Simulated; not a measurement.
Input (CCSD(T)/aug-cc-pVDZ):

Input:
```yaml
crystal:
  periodic: [false, false, false]
  atoms:
    - {symbol: O, position_ang: [1.72672343, -0.86871458, -0.67641087]}
    - {symbol: C, position_ang: [1.18174872, 0.10347818, -0.25439117]}
    - {symbol: C, position_ang: [-0.31702514, 0.12817975, 0.11483282]}
    - {symbol: F, position_ang: [-0.44622212, 0.46472768, 1.41214200]}
    - {symbol: F, position_ang: [-0.91571287, -1.03781772, -0.08897633]}
    - {symbol: F, position_ang: [-0.93666235, 1.07162719, -0.61928171]}
    - {symbol: H, position_ang: [1.68524708, 1.07293467, -0.08631850]}
basis:
  gaussian:
    orbitals: aug-cc-pVDZ
magnetization: {spin_polarized: true, initial_magnetization: 2}
correlation: {method: ccsd_t, electrons: outside_noble_gas}
```

Output:

```
Functional definition: HF
integrals: 0.64 GiB planned
1409 factors; integrals over basis functions are off by at most 4.8e-4 eV
mean field: 0.76 GiB planned
mean field evaluation 1: about -12223.7876 eV, gradient 3.3e1 eV
mean field evaluation 2: about -12223.7902 eV, gradient 3.3e1 eV
mean field evaluation 4: about -12229.2326 eV, gradient 4.8e0 eV
mean field evaluation 8: about -12229.8926 eV, gradient 3.7e-1 eV
mean field evaluation 16: about -12227.1658 eV, gradient 2.4e1 eV
mean field evaluation 32: about -12228.3014 eV, gradient 1.2e0 eV
mean field evaluation 64: about -12228.1544 eV, gradient 6.5e-2 eV
mean field evaluation 96: about -12229.2296 eV, gradient 4.3e0 eV
mean field -12229.89594273 eV, -449.4403861743 hartree, gradient 1.5e-6 eV, S^2 2.019190; 2 other end points of the search recorded, 0 dependent functions left out
determinant -12229.89594273 eV, -449.4403861743 hartree, with singles and doubles -12258.13644610 eV, -450.4782055309 hartree
determinant -12228.15441448 eV, -449.3763861914 hartree, with singles and doubles -12255.77249636 eV, -450.3913319804 hartree
6 core orbitals not correlated
reference -12229.89594273 eV, -449.4403861743 hartree; 19, 17 occupied and 122, 124 virtual orbitals, 1409 factors
second order -27.38954585 eV of doubles, -0.00000000 eV of singles
coupled cluster: 2.20 GiB planned
cycle   1  -28.20358701 eV  change    -1.0e0 eV  update   4.6e-2
cycle   2  -28.29362324 eV  change   -9.0e-2 eV  update   1.1e-2
cycle   3  -28.30081322 eV  change   -7.2e-3 eV  update   6.9e-3
cycle   4  -28.30504776 eV  change   -4.2e-3 eV  update   2.1e-3
cycle   5  -28.30649548 eV  change   -1.4e-3 eV  update   1.1e-3
cycle   6  -28.30799958 eV  change   -1.5e-3 eV  update   6.0e-4
cycle   7  -28.30883663 eV  change   -8.4e-4 eV  update   3.0e-4
cycle   8  -28.30905235 eV  change   -2.2e-4 eV  update   1.2e-4
cycle   9  -28.30911647 eV  change   -6.4e-5 eV  update   5.5e-5
cycle  10  -28.30911748 eV  change   -1.0e-6 eV  update   2.6e-5
perturbative correction -0.84357449 eV, -0.0310007906 hartree
Total energy: -12259.04863470 eV, -450.5117278437 hartree
```

This state (charge 0, triplet) is run at the relaxed geometry of the species with charge 0 and multiplicity 1, and is a spin state other than that species' own.
